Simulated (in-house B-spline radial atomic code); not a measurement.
Orbital energies and mean radii along the 23-electron series, configuration [Ar] 3d5. The effective charge is n√(-2ε), a non-relativistic measure. Computed with a radial B-spline atomic code at the basis-set limit: Dirac-Hartree-Fock, average of the configuration, finite nuclei.

| ion | Z | energy of 3p3/2 (Eh) | mean radius of 3p3/2 (bohr) | energy of 2p3/2 (Eh) | mean radius of 2p3/2 (bohr) | effective charge of 3p3/2 |
| --- | --- | --- | --- | --- | --- | --- |
| Po61+ | 84 | -260.25 | 0.16581 | -665.6 | 0.061615 | 68.443 |
| At62+ | 85 | -268.19 | 0.16342 | -684.31 | 0.060795 | 69.48 |
| Rn63+ | 86 | -276.26 | 0.16109 | -703.3 | 0.059993 | 70.517 |
| Fr64+ | 87 | -284.46 | 0.15882 | -722.56 | 0.059211 | 71.556 |
| Ra65+ | 88 | -292.78 | 0.15661 | -742.09 | 0.058447 | 72.595 |
| Ac66+ | 89 | -301.23 | 0.15446 | -761.89 | 0.057701 | 73.635 |
| Th67+ | 90 | -309.81 | 0.15235 | -781.97 | 0.056972 | 74.676 |
| Pa68+ | 91 | -318.51 | 0.1503 | -802.33 | 0.056258 | 75.718 |
| U69+ | 92 | -327.35 | 0.1483 | -822.96 | 0.055561 | 76.761 |
| Np70+ | 93 | ? | ? | ? | ? | ? |
| Pu71+ | 94 | -345.4 | 0.14443 | -865.05 | 0.054212 | 78.85 |
| Am72+ | 95 | -354.63 | 0.14257 | -886.51 | 0.053559 | 79.896 |
| Cm73+ | 96 | -363.98 | 0.14074 | -908.24 | 0.052919 | 80.943 |
| Bk74+ | 97 | -373.47 | 0.13896 | -930.26 | 0.052293 | 81.991 |
| Cf75+ | 98 | -383.09 | 0.13722 | -952.56 | 0.05168 | 83.04 |
| Es76+ | 99 | -392.84 | 0.13551 | -975.13 | 0.05108 | 84.09 |
| Fm77+ | 100 | -402.72 | 0.13384 | -997.99 | 0.050491 | 85.141 |
| Md78+ | 101 | -412.74 | 0.13221 | -1021.13 | 0.049915 | 86.194 |
| No79+ | 102 | ? | ? | ? | ? | ? |
| Lr80+ | 103 | -433.18 | 0.12904 | -1068.25 | 0.048795 | 88.302 |
| Rf81+ | 104 | ? | ? | ? | ? | ? |
| Db82+ | 105 | -454.16 | 0.12601 | -1116.5 | 0.047718 | 90.415 |

**Question.** Fill in the row of Np70+.

**Answer.** energy of 3p3/2 (Eh): -336.31; mean radius of 3p3/2 (bohr): 0.14634; energy of 2p3/2 (Eh): -843.86; mean radius of 2p3/2 (bohr): 0.054879; effective charge of 3p3/2: 77.805.

**Question.** Fill in the row of No79+.

**Answer.** energy of 3p3/2 (Eh): -422.89; mean radius of 3p3/2 (bohr): 0.13061; energy of 2p3/2 (Eh): -1044.55; mean radius of 2p3/2 (bohr): 0.049349; effective charge of 3p3/2: 87.247.

**Question.** Fill in the row of Rf81+.

**Answer.** energy of 3p3/2 (Eh): -443.6; mean radius of 3p3/2 (bohr): 0.12751; energy of 2p3/2 (Eh): -1092.23; mean radius of 2p3/2 (bohr): 0.048251; effective charge of 3p3/2: 89.358.

**Question.** How does the screening of 3p3/2 change?

**Answer.** Z less the effective charge goes from 15.56 at Z = 84 to 14.59 at Z = 105; as the effective charge is taken from the energy by the non-relativistic formula, relativistic binding enters this too.

Timing: 22 timed runs behind this took 0.31 to 2.3 s of wall time each (median 0.55 s), on one thread (processor not recorded).
